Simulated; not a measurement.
`[OH][GeH2][GeH2][F]` + `[CH3][Zn][TeH]` → `[CH3][Zn][Te][GeH2][F]` + `[OH][GeH3]`  (cleavage of the Ge–Ge bond)

Gas-phase electronic energies from the program, PBE0-D4/def2-TZVP geometries. CCSD(T)/CBS adds triple-zeta CCSD(T) − MP2 to the extrapolated MP2 energy (def2 sets, frozen cores). Functionals use def2-TZVPP. def2 core potentials past Kr. For Ge, Te outer-core shells are correlated without core-valence functions, which leaves a few kJ/mol of doubt a bond. Scalar relativity is left out up to krypton. One conformer a species, not always the lowest.

```
         level  ΔE (eV)
       PBE0-D4    -0.66
          PBE0    -0.62
MP2/def2-QZVPP    -0.78
CCSD/CBS(def2)    -0.69
```

Problem. What does CCSD(T)/CBS give? (An estimate is asked.)

Solution. The calculation gave: -0.72 eV. The listed levels differ from it by 0.06, 0.10, -0.06, 0.03 eV.

Largest T1 diagnostic among the species: 0.013.

From PBE to PBE0 (25 % exact exchange), in def2-TZVPP and without D4, ΔE moves by −0.07 eV. The D4 term adds −0.07 eV with B3LYP and −0.03 eV with PBE0; it sums over pairs of atoms, weighted by their polarisabilities, and B3LYP, whose exchange is more repulsive, gets the larger term.

B3LYP here is the variant with VWN-RPA as its local correlation; programs differ in this.

CCSD(T)/CBS has its own doubt, a few kJ/mol and more with outer-core shells, so smaller differences from it don't rank the levels.

Wall times of runs on species here (6 to 10 atoms): PBE0-D4/def2-TZVPP single point (4 runs), 0.4 to 3.2 s each on 2 to 4 threads, plus one NVIDIA H100 GPU for one of the runs; CCSD(T)/def2-TZVPP single point (2 runs), 2.5 s to 3.4 min each on 4 threads. They ran on various AMD EPYC, Arm Neoverse and Intel Xeon processors. The hosts and some GPUs were shared with other jobs. The program was a development build.
